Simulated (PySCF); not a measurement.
**Stretching FrS**

Set-up: PySCF, spin-free X2C with a Gaussian nucleus, basis sets Fr cc-pVTZ-X2C, S cc-pVTZ-DK. Energies in eV from Fr + S in their ground configurations at the same level. State: ²Π (doublet), unpaired electrons π ↑.

All columns are BHandHLYP. A positive dipole means Fr(−)S(+).

```tsv
R (Å)	E (eV)	μ (D)	Mulliken charge on Fr (basis-dependent)	HOMO (eV)	LUMO (eV)	Mayer bond order	⟨S²⟩
2.690	-1.808	-7.73	0.53	-5.70	-1.39	0.85	0.76
2.815	-2.159	-8.56	0.57	-5.72	-1.18	0.79	0.76
2.940	-2.358	-9.33	0.60	-5.69	-1.00	0.74	0.76
3.034	-2.435	-9.89	0.61	-5.60	-0.93	0.72	0.76
3.128	-2.465	-10.43	0.62	-5.47	-0.99	0.70	0.76
3.222	-2.461	-10.95	0.63	-5.36	-1.04	0.68	0.76
3.347	-2.416	-11.63	0.64	-5.22	-1.12	0.67	0.76
3.503	-2.318	-12.45	0.65	-5.05	-1.21	0.65	0.76
3.691	-2.165	-13.40	0.66	-4.88	-1.32	0.64	0.76
3.941	-1.936	-14.63	0.66	-4.67	-1.46	0.62	0.76
```

A fit through these points gives, at Re = 3.161 Å, μ = -10.61 D and dμ/dR = -5.60 D/Å; the reduced mass is 27.96 u.

Q: How strong is the fundamental in the double-harmonic approximation, I = 42.26·(dμ/dR)²/μred km/mol?

A: I = 42.26·(-5.60)²/27.96 = 47.4 km/mol at BHandHLYP.

These are scalar-relativistic numbers at best; spin–orbit coupling would shift them, the dissociation energy most. The state was picked by a PBE0 search and need not be the measured ground state.
